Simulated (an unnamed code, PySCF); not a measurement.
Reaction (SMILES): [Cl][Be][Cl] -> [Cl][Be][Cl] as triplet, charge 0
Geometries: B3LYP-D3(BJ)/def2-TZVP minima from the unnamed code (def2-SVP for the largest species), a single conformer each. The spin state of an ion or metal species was assumed, not searched.

Quantity: adiabatic triplet-singlet gap (0 K, with B3LYP-D3(BJ) harmonic zero-point energies), in kcal/mol. Correlated levels leave the core frozen; radicals and triplets are spin-unrestricted; no spin-orbit term is included. Non-relativistic. CBS(X,Y): correlation extrapolated as X^-3; Hartree-Fock from the larger set.

CCSD(T)/CBS(def2-TZVPPD,def2-QZVPPD) (unnamed code) gives 117.5 kcal/mol.

Problem. Another calculation gave 115.4 kcal/mol. Which level was it?
A) PW6B95/def2-TZVPD (PySCF)
B) PBE/def2-TZVPD (unnamed code)
C) MN15/def2-TZVPD (PySCF)
D) SVWN5/def2-TZVPD (unnamed code)

Solution. C, MN15/def2-TZVPD (PySCF). The others give 109.6 (PW6B95), 102.6 (PBE), 105.9 (SVWN5) kcal/mol.
